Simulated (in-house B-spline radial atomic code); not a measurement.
Successive ionisation energies of hassium; each step leads to the configuration of the next row (after the last: [Ne] 3s2 3p1/2(2) 3p3/2(3)). Dirac energy differences include first-order Breit, QED and recoil terms. NIST's values go from ground level to ground level; the uncertainty of those that are theory runs from under 0.1 % in few-electron ions to several per cent in heavy many-electron ones. Computed with a B-spline radial code for spherical atoms: Dirac-Hartree-Fock, jj configuration that fills j = l - 1/2 first, finite nuclei.

A number in brackets counts the electrons of a j subshell.

```
  ion           configuration  ionisation energy (eV)  tabulated value (eV)    tabulated kind  computed minus tabulated (eV)  highest orbital  largest mean radius (bohr)
Hs81+  [Ar] 3d3/2(4) 3d5/2(5)                 11402.1                 11390  tabulated theory                             12            3d5/2                     0.12362
Hs82+  [Ar] 3d3/2(4) 3d5/2(4)                 11611.9                 11610  tabulated theory                              2            3d5/2                     0.12316
Hs83+  [Ar] 3d3/2(4) 3d5/2(3)                 11823.3                 11830  tabulated theory                             -7            3d5/2                      0.1227
Hs84+  [Ar] 3d3/2(4) 3d5/2(2)                 12036.3                 12040  tabulated theory                             -4            3d5/2                     0.12225
Hs85+  [Ar] 3d3/2(4) 3d5/2(1)                 12250.9                 12250  tabulated theory                              1            3d5/2                      0.1218
Hs86+           [Ar] 3d3/2(4)                 12904.3                 12910  tabulated theory                             -6            3d3/2                     0.12135
Hs87+           [Ar] 3d3/2(3)                 13132.2                 13130  tabulated theory                              2            3d3/2                     0.12084
Hs88+           [Ar] 3d3/2(2)                 13361.9                 13400  tabulated theory                            -38            3d3/2                     0.12034
Hs89+           [Ar] 3d3/2(1)                 13593.3                 13600  tabulated theory                             -7            3d3/2                     0.11984
Hs90+            [Ne] 3s2 3p6                 14220.4                 14200  tabulated theory                             20            3p3/2                     0.11934
```

Cost: 11 timed runs behind this took 0.21 to 0.37 s of wall time each (median 0.29 s), on one thread (processor not recorded).
